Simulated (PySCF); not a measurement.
Cartesian coordinates (Å):
```xyz
5

O     -0.8991    -0.7903    -0.3372
C     -0.6793     0.3527     0.0769
Si     0.6675    -0.6146     0.9763
Cl     2.1817    -0.1520    -0.4246
H     -1.2707     1.2043    -0.2914
```
Charge 0, multiplicity 1.

Q: Estimate the total energy, LUMO, HOMO, HOMO–LUMO gap and dipole moment that PBE0-D3(BJ)/def2-TZVP in PySCF returns for this input.

A: 
```yaml
total_energy: -863.2773 Ha
LUMO: -2.37 eV
HOMO: -7.19 eV
HOMO–LUMO gap: 4.81 eV
dipole_moment: 2.53 D
```
